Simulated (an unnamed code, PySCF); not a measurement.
C2H7InO2 (SMILES C[O][InH][O]C), singlet, at a GFN2-xTB geometry (such geometries of metal compounds can be far from the true shape) (all electrons, no relativity). Base run: CASSCF(4,5)/STO-3G in PySCF.

PySCF was given this input:
```python
from pyscf import gto, scf, mcscf
import numpy

mol = gto.Mole()
mol.atom = '''
    In   -0.420582    0.049645    0.353817
    H    -1.511506   -0.036431    1.662524
    O     1.340992   -0.878263    0.194295
    C     1.920943   -1.723808    1.157024
    H     1.283645   -1.873913    2.035631
    H     2.113931   -2.700834    0.702214
    H     2.870105   -1.291997    1.490803
    O    -0.862982    1.151218   -1.219488
    C    -0.017045    1.278196   -2.338726
    H     0.904400    0.687664   -2.242708
    H    -0.555074    0.941266   -3.231144
    H     0.255568    2.331686   -2.462589
'''
mol.basis = 'sto-3g'
mol.charge = 0
mol.spin = 0
mol.verbose = 4
mol.build()

mf = scf.RHF(mol)
mf.kernel()
mc = mcscf.CASSCF(mf, 5, 4)
mc.fix_spin_(ss=0.0)
mc.kernel()
occ = numpy.linalg.eigvalsh(mc.fcisolver.make_rdm1(mc.ci, mc.ncas, mc.nelecas))[::-1]
ss = mc.fcisolver.spin_square(mc.ci, mc.ncas, mc.nelecas)[0]
print('natural occupations', occ.round(4), ' <S^2>', round(ss, 4))
```

Programs used: unnamed code, PySCF; a row that names a program was run with it.

Each row names what was changed in the base input (with any setting that the change needs).

| change | ΔE vs base (mEh) | natural occupations | <S^2> of the state |
|---|---|---|---|
| base | 0.000 | 1.97 1.97 0.03 0.03 0.00 | 0.00 |
| active space = 2 electrons, 4 orbitals | 28.654 | 1.98 0.02 0.00 0.00 | 0.00 |
| state_average = 2 states | 14.560 | - | - |
| correction = SC-NEVPT2 | -176.5 | 1.97 1.97 0.03 0.03 0.00 | 0.00 |
| start = MP2 natural orbitals | 8.697 | 1.98 1.97 0.02 0.02 0.00 | 0.00 |
| conv_tol = 1e-5 | 0.000 | 1.97 1.97 0.03 0.03 0.00 | 0.00 |
| active space = 10 electrons, 9 orbitals | -27.210 | 1.98 1.98 1.98 1.96 1.96 0.06 0.04 0.03 0.02 | 0.00 |
| fix_spin_ = off | 0.000 | 1.97 1.97 0.03 0.03 0.00 | 0.00 |
| code = unnamed | 0.013 | - | - |
| orbitals = fixed (CASCI); correction = SC-NEVPT2 | -171.5 | 1.99 1.99 0.01 0.01 0.00 | 0.00 |
| active space = 2 electrons, 3 orbitals | 28.675 | 1.98 0.02 0.00 | 0.00 |

Active orbitals are taken around the Fermi level unless the row says otherwise; CASSCF can end in different local minima, and two programs can end on different orbitals. State-averaged rows give the lowest state.
